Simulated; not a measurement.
Reactions of CH$_{9}$AlSiSn, SMILES `[CH3][SnH]([AlH2])[SiH3]`.

Gas-phase electronic energies from the program, PBE0-D4/def2-TZVP geometries. CCSD(T)/CBS is the MP2 limit (def2-TZVPP, def2-QZVPP) plus CCSD(T) − MP2 in def2-TZVPP, frozen cores. This one scheme is used for every species. Elements past krypton have def2 core potentials. For Sn outer-core shells are correlated without core-valence functions, which leaves a few kJ/mol of doubt a bond. Each species was taken in one conformer, which may not be the lowest. Close contacts that the SMILES don't draw, and that count in the energies: Cl···Al 2.60 Å in `O[B]([AlH2])CCl`.

Q: Order these by ΔE at CCSD(T)/CBS, lowest first. (An estimate is asked.)
A. `[CH3][SnH]([AlH2])[SiH3]` + `O[SiH](O)O` → `O[SiH](O)[O][AlH2]` + `[CH3][SnH2][SiH3]`
B. `[CH3][SnH]([AlH2])[SiH3]` + `OB(Cl)CCl` → `O[B]([AlH2])CCl` + `[CH3][SnH]([SiH3])[Cl]`
C. `[CH3][SnH]([AlH2])[SiH3]` + `OB(O[SiH3])O[SiH3]` → `[SiH3]OB(O[SiH3])O[SiH3]` + `[CH3][SnH2][AlH2]`
D. `[CH3][SnH]([AlH2])[SiH3]` + `C=C[SiH2]S` → `C=C[SiH2][S][AlH2]` + `[CH3][SnH2][SiH3]`
E. `[CH3][SnH]([AlH2])[SiH3]` + `BC(F)[SiH3]` → `[BH2][SnH]([CH3])[SiH3]` + `F[CH]([AlH2])[SiH3]`
F. `[CH3][SnH]([AlH2])[SiH3]` + `CCN` → `CCN[SiH3]` + `[CH3][SnH2][AlH2]`
G. `[CH3][SnH]([AlH2])[SiH3]` + `[SiH3]S` → `[CH3][SnH2][SiH3]` + `[AlH2][SiH2]S`
H. `[CH3][SnH]([AlH2])[SiH3]` + `[Cl][AlH][Cl]` → `[SiH3][Al]([Cl])[Cl]` + `[CH3][SnH2][AlH2]`

A: A (-1.21 eV), D (-0.84 eV), C (-0.70 eV), F (-0.10 eV), H (+0.25 eV), G (+0.46 eV), B (+0.63 eV), E (+0.86 eV).

Largest T1 diagnostic: 0.013, for `BC(F)[SiH3]`.

Wall-clock times of runs on species here (4 to 16 atoms): PBE0-D4/def2-TZVPP single point (21 runs), 0.9 to 10 s each on 2 to 4 threads, plus one NVIDIA H100 GPU for 2 of the runs; PBE0-D4/def2-TZVP vibrational analysis (16 runs), 11 s to 5 min each on 2 to 4 threads, plus one NVIDIA H100 GPU for one of the runs. They ran on various AMD EPYC, Arm Neoverse and Intel Xeon processors (where recorded). Some hosts and some GPUs were shared, and the program was a development build.
